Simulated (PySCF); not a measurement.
Bonding in `C/C=C(/C)C[SiH3]`

Species: C5H12Si.
Atom-mapped SMILES: `[CH3:1]/[CH:2]=[C:3](/[CH3:4])[CH2:5][SiH3:6]` (hydrogens: H7, H8, H9 on C1; H10 on C2; H11, H12, H13 on C4; H14, H15 on C5; H16, H17, H18 on Si6)

Structure used (GFN2-xTB), in Å, numbered top down from 1:
```xyz
18
C5H12Si angstrom
C     -0.9048   -2.0549   -0.4882
C     -1.1454   -0.5937   -0.6951
C     -0.5980    0.4139   -0.0245
C     -0.9290    1.8388   -0.3586
C      0.3988    0.2545    1.0814
Si     2.1862    0.1977    0.4156
H     -1.8044   -2.5315   -0.0942
H     -0.6743   -2.5299   -1.4418
H     -0.0827   -2.2428    0.1957
H     -1.8605   -0.3688   -1.4774
H     -1.4252    2.3196    0.4854
H     -0.0158    2.3956   -0.5674
H     -1.5836    1.9024   -1.2246
H      0.1965   -0.6499    1.6545
H      0.3032    1.0938    1.7721
H      3.0983   -0.0171    1.5426
H      2.5135    1.4690   -0.2346
H      2.3187   -0.8902   -0.5528
```

Bond orders from the PBE0/pcSseg-1 density (PySCF). Isolated species at its GFN2-xTB geometry (one conformer only).

Question: How far do the computed orders between heavy atoms stray from the drawn ones?

Answer: The largest departure is 0.120, at C2–C3 (drawn double, 1.880).

Question: Set the Mayer orders of the bonds beside their lengths.

Answer: 
```csv
bond,drawn as,length (Å),Mayer order
C1–C2,single,1.495,1.083
C2–C3,double,1.328,1.880
C3–C4,single,1.501,1.068
C3–C5,single,1.497,1.031
C5–Si6,single,1.908,0.897
C1–H7,single,1.092,0.950
C1–H8,single,1.090,0.952
C1–H9,single,1.086,0.959
C2–H10,single,1.083,0.945
C4–H11,single,1.091,0.946
C4–H12,single,1.090,0.950
C4–H13,single,1.087,0.964
C5–H14,single,1.090,0.939
C5–H15,single,1.091,0.941
Si6–H16,single,1.466,0.936
Si6–H17,single,1.465,0.945
Si6–H18,single,1.463,0.947
```

Bonds between the same two heavy elements. C–C: lowest C3–C5 (1.031, 1.497 Å), highest C2–C3 (1.880, 1.328 Å); in 1 of the 6 pairs the longer bond (by over 0.003 Å) has the higher order (by 0.02 or more).

Question: Sum the orders of all bonds at each heavy atom with more than one neighbour and set the sums beside the valence in the SMILES.

Answer: C1 3.944 (drawn 4), C2 3.908 (drawn 4), C3 3.979 (drawn 4), C4 3.928 (drawn 4), C5 3.808 (drawn 4), Si6 3.725 (drawn 4). Orders between atoms that aren't bonded are not in these sums.

Mayer orders depend on the basis set.

Run time: the PBE0/pcSseg-1 NMR shielding run behind this (18 atoms in its input) took 44 s of wall time on one thread of Arm Neoverse N1, with a peak memory of 0.77 GiB. The host was shared with other jobs, which can slow a run.
